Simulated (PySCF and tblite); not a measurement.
Results of a calculation; reference values are marked as such.
C₅H₄O₃, numbered as in [O:1]=[C:2]([OH:3])[c:4]1[cH:5][cH:6][cH:7][o:8]1.

The ensemble was built from 90 distance-geometry starts (ETKDG and KDG, MMFF94s, GFN2-xTB) and rests on GFN2-xTB geometries. Weights use PBE0-D3(BJ)/pcSseg-1 (IEF-PCM, chloroform) energies plus GFN2-xTB zero-point and thermal terms (modes under about 100 cm⁻¹ blended into free rotors). Symmetry numbers and mirror images are counted. Conformers within 3 kcal/mol (GFN2-xTB free energy) were kept, 10 at most. Programs: PySCF with density fitting and tblite.

Rotational constants are equilibrium values for the commonest isotopes; dipoles come from the energy level named and are polarised by its solvent model.

Torsions listed: O1–C2–O3–H3, O3–C2–C4–O8.

```json
{"conformer": "1", "shape": "0°, 0°", "symmetry": "Cs"}
{"conformer": "2", "shape": "0°, 180°", "symmetry": "Cs"}
```

Problem. Give the rotational constants and dipole components.

Solution. 
```json
{"conformer": "1", "A (MHz)": "5304", "B (MHz)": "1645", "C (MHz)": "1256", "abs μa (D)": "2.39", "abs μb (D)": "1.11", "abs μc (D)": "0.00", "κ": "-0.81", "Ic−Ia−Ib (u Å²)": "0.0"}
{"conformer": "2", "A (MHz)": "5301", "B (MHz)": "1637", "C (MHz)": "1251", "abs μa (D)": "2.23", "abs μb (D)": "2.70", "abs μc (D)": "0.00", "κ": "-0.81", "Ic−Ia−Ib (u Å²)": "0.0"}
```

Problem. Which type of transition is strongest for conformer 1?

Solution. a-type, since that component is clearly the largest; the top is near-prolate.

The minima are those of GFN2-xTB; planar forms about aryl–S or allylic bonds may be saddles in DFT.


Conformer gaps in pcSseg-1 on xTB geometries can be 2 kcal/mol off for S=O, P=O and other polar bonds.

Run time: the calculation behind this (12 atoms in its input) took 67 s (wall time) on one thread of Arm Neoverse N1. The host was shared, so the time is rough.
